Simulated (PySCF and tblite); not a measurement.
The numbers below are computed, except where a source is named.
¹⁹F shifts (ppm against CFCl3, high frequency positive) of molecules with one F atom, averaged over conformers at 298.15 K: GIAO PBE0/pcSseg-1 (IEF-PCM, benzene) on GFN2-xTB geometries, unscaled (PySCF, tblite).

Question: Order them from the most to the least shielded.
A. FCC1=COCC1 (F bonded to C that bears C, F, H, H)
B. O=Cc1cccc(F)c1 (F bonded to C that bears C, C, F)
C. [H]/N=C(\C)C/C(F)=C/Br (F bonded to C that bears C, C, F)
D. F[Si@@H]1O[SiH2][O][GeH2][O]1 (F bonded to Si that bears F, O, O, H)

Answer: A (-240 ppm), D (-139 ppm), B (-116 ppm), C (-94 ppm).

Absolute values at such a level can be off by tens of ppm, and so can differences between unlike surroundings.

For scale, the study of FCC1=COCC1 took 100 s on 1 thread of Intel Xeon 6975P-C (shared host) (rough), launched as `OMP_NUM_THREADS=1 python ens_run.py task.json out`.
